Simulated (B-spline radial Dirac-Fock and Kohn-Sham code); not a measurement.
X-ray scattering factor of Yb⁴⁴⁺

System: the Yb⁴⁴⁺ ion in the configuration [Ar] 3d8.

Calculated with a radial B-spline solver, using configuration-average Dirac-Fock orbitals. f₀ is the Fourier transform of the spherical electron density, S the Waller-Hartree incoherent function, and s = sin θ/λ. The electron scattering factor follows from the Mott-Bethe formula f_e = 0.023934 Å⁻¹·(Z − f₀)/s².

```tsv
s (Å⁻¹)	f₀	S	f_e (Å)
0	26.000	0.000	–
0.06	25.979	0.018	292.664
0.08	25.963	0.032	164.684
0.09	25.953	0.040	130.149
0.11	25.931	0.060	87.170
0.13	25.903	0.083	62.451
0.15	25.871	0.111	46.941
0.18	25.815	0.160	32.640
0.22	25.724	0.238	21.895
0.26	25.615	0.331	15.715
0.31	25.455	0.468	11.094
0.36	25.269	0.627	8.261
0.43	24.966	0.885	5.829
0.52	24.507	1.273	4.027
0.61	23.976	1.719	2.960
0.73	23.170	2.391	2.103
0.87	22.108	3.264	1.514
1.04	20.690	4.413	1.091
1.23	19.005	5.755	0.807
1.47	16.839	7.451	0.589
1.75	14.423	9.328	0.434
2.08	11.914	11.306	0.321
2.48	9.514	13.329	0.235
```

f₀ starts at the number of electrons, 26, and has fallen to half at s ≈ 1.94 Å⁻¹. The sum of ⟨r²⟩ over the electrons is 0.7802 bohr². For an ion f_e diverges as s goes to zero, because of the net charge.
